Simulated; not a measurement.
Reactions of CH4F2OSi, SMILES `OC[SiH](F)F`.

Computed with an electronic-structure code on PBE0-D4/def2-TZVP structures; ΔE is electronic, products minus reactants. CCSD(T)/CBS is the MP2 limit (def2-TZVPP, def2-QZVPP) plus CCSD(T) − MP2 in def2-TZVPP, frozen cores. This one scheme is used for every species. Functionals use def2-TZVPP. For Se outer-core shells are correlated without core-valence functions, which leaves a few kJ/mol of doubt a bond. Scalar relativity is left out up to krypton. Each species was taken in one conformer, which may not be the lowest.

```json
{"reaction": "`OC[SiH](F)F` + `CC(F)=[Se]` → `C[Si](F)(F)CO` + `FC=[Se]`", "ωB97M-V (kJ/mol)": "-30", "CCSD(T)/CBS(def2) (kJ/mol)": "-28"}
{"reaction": "`OC[SiH](F)F` + H₂ → `C[SiH](F)F` + H₂O", "ωB97M-V (kJ/mol)": "-143", "CCSD(T)/CBS(def2) (kJ/mol)": "-150"}
{"reaction": "`OC[SiH](F)F` + `N[SiH2]F` → `F[SiH2]N[SiH](F)F` + CH₃OH", "ωB97M-V (kJ/mol)": "-90", "CCSD(T)/CBS(def2) (kJ/mol)": "-95"}
{"reaction": "`OC[SiH](F)F` + `S[SiH2]Cl` → `F[SiH](F)S[SiH2]Cl` + CH₃OH", "ωB97M-V (kJ/mol)": "-77", "CCSD(T)/CBS(def2) (kJ/mol)": "-80"}
{"reaction": "`OC[SiH](F)F` + `N=CF` → `OC/N=C\\F` + `F[SiH2]F`", "ωB97M-V (kJ/mol)": "26", "CCSD(T)/CBS(def2) (kJ/mol)": "23"}
{"reaction": "`OC[SiH](F)F` + H₂ → `F[SiH2]F` + CH₃OH", "ωB97M-V (kJ/mol)": "-27", "CCSD(T)/CBS(def2) (kJ/mol)": "-32"}
{"reaction": "`OC[SiH](F)F` + `[CH3][AlH][OH]` → `[CH3][AlH][O][SiH](F)F` + CH₃OH", "ωB97M-V (kJ/mol)": "-160", "CCSD(T)/CBS(def2) (kJ/mol)": "-166"}
{"reaction": "`OC[SiH](F)F` + `CC(C)C(N)=O` → `CC(C)[SiH](F)F` + `NC(=O)CO`", "ωB97M-V (kJ/mol)": "-22", "CCSD(T)/CBS(def2) (kJ/mol)": "-20"}
{"reaction": "`OC[SiH](F)F` + H–F → `F[SiH](F)F` + CH₃OH", "ωB97M-V (kJ/mol)": "-169", "CCSD(T)/CBS(def2) (kJ/mol)": "-171"}
{"reaction": "`OC[SiH](F)F` + `OB[SiH3]` → `OCOB[SiH3]` + `F[SiH2]F`", "ωB97M-V (kJ/mol)": "35", "CCSD(T)/CBS(def2) (kJ/mol)": "34"}
```

Largest T1 diagnostic: 0.016, for `FC=[Se]`.

Wall-clock times of runs on species here (2 to 15 atoms): PBE0-D4/def2-TZVPP single point (24 runs), 0.05 to 12 s each on 2 to 4 threads, plus one NVIDIA H100 GPU for 2 of the runs; PBE0-D4/def2-TZVP vibrational analysis (21 runs), 0.15 s to 2.8 min each on 2 to 4 threads, plus one NVIDIA H100 GPU for 2 of the runs. They ran on various AMD EPYC, Arm Neoverse and Intel Xeon processors (where recorded). Some hosts and some GPUs were shared, and the program was a development build.
